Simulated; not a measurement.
The calcium ion Ca4+, configuration [Ne] 3s2 3p4.

Method: Dirac Kohn-Sham, PBE, spin-unpolarised, spherical densities, finite nucleus; open shells fill j = l - 1/2 first; Fermi nuclear charge, rms radius 3.4776 fm; computed with a radial shooting solver on a logarithmic mesh with Libxc functionals.

Energy parts (eV):
| part | energy |
|---|---|
| total | -18375.163 |
| kinetic | 18523.615 |
| electron-nucleus | -42791.268 |
| Hartree | 6828.179 |
| exchange-correlation | -935.689 |

Orbitals (lengths in bohr, moments of r in powers of bohr; r(max) is where P^2 peaks):
[
 {"orbital": "1s1/2", "occ.": "2", "eigenvalue (eV)": "-4008.727", "<1/r>": "19.74", "<r>": "0.07684", "r(max)": "0.05028"},
 {"orbital": "2s1/2", "occ.": "2", "eigenvalue (eV)": "-471.9417", "<1/r>": "4.062", "<r>": "0.3635", "r(max)": "0.2997"},
 {"orbital": "2p1/2", "occ.": "2", "eigenvalue (eV)": "-395.0596", "<1/r>": "3.987", "<r>": "0.3252", "r(max)": "0.2449"},
 {"orbital": "2p3/2", "occ.": "4", "eigenvalue (eV)": "-391.3541", "<1/r>": "3.946", "<r>": "0.3277", "r(max)": "0.2469"},
 {"orbital": "3s1/2", "occ.": "2", "eigenvalue (eV)": "-97.4983", "<1/r>": "1.279", "<r>": "1.096", "r(max)": "0.9695"},
 {"orbital": "3p1/2", "occ.": "2", "eigenvalue (eV)": "-77.6789", "<1/r>": "1.179", "<r>": "1.157", "r(max)": "1.002"},
 {"orbital": "3p3/2", "occ.": "2", "eigenvalue (eV)": "-77.2155", "<1/r>": "1.172", "<r>": "1.163", "r(max)": "1.007"},
 {"orbital": "3d3/2", "occ.": "0", "eigenvalue (eV)": "-47.6148", "<1/r>": "0.9544", "<r>": "1.297", "r(max)": "1.025"},
 {"orbital": "3d5/2", "occ.": "0", "eigenvalue (eV)": "-47.5720", "<1/r>": "0.9531", "<r>": "1.299", "r(max)": "1.026"},
 {"orbital": "4s1/2", "occ.": "0", "eigenvalue (eV)": "-34.3139", "<1/r>": "0.5301", "<r>": "2.574", "r(max)": "2.425"}
]

The highest occupied level is 3p3/2 at -77.216 eV. The density falls to 0.001 e/bohr^3 at r = 2.66 bohr. The electron density at the nucleus is 6171 e/bohr^3.

Run on one thread of a shared host, so times are rough (Arm Neoverse V2): 0.06 s of CPU time, 0.06 s wall, 13 iterations on 2189 mesh points.
